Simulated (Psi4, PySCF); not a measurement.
Input for Psi4:
```
memory 2 GB

molecule mol {
1 1
Cl    2.128049   -0.174918    0.031815
C     0.623878    0.201282    0.021749
C    -0.594925    0.603038    0.018361
Cl   -2.095495   -0.208691   -0.050065
H    -0.727139    1.695439    0.069579
}

set {
  basis sto-3g
  reference rks
  scf_type pk
  puream true
  d_convergence 1e-8
  dft_radial_points 99
  dft_spherical_points 590
}

energy('b97m-v')
print_variables()
```

Task: Give the equivalent PySCF input.

Result: This is not unique; one that fits is 
```python
from pyscf import gto, scf, dft

mol = gto.M(
    atom='''
Cl    2.128049   -0.174918    0.031815
C     0.623878    0.201282    0.021749
C    -0.594925    0.603038    0.018361
Cl   -2.095495   -0.208691   -0.050065
H    -0.727139    1.695439    0.069579
''',
    basis='sto-3g',
    charge=1,
    spin=0,
    verbose=3,
)

mf = dft.RKS(mol)
mf.xc = 'b97m_v'
mf.grids.atom_grid = (99, 590)
mf.grids.prune = None
mf.kernel()
```

Both were run: Psi4 gave -985.736232 Eh and PySCF -985.736222 Eh, 0.010 mEh apart.
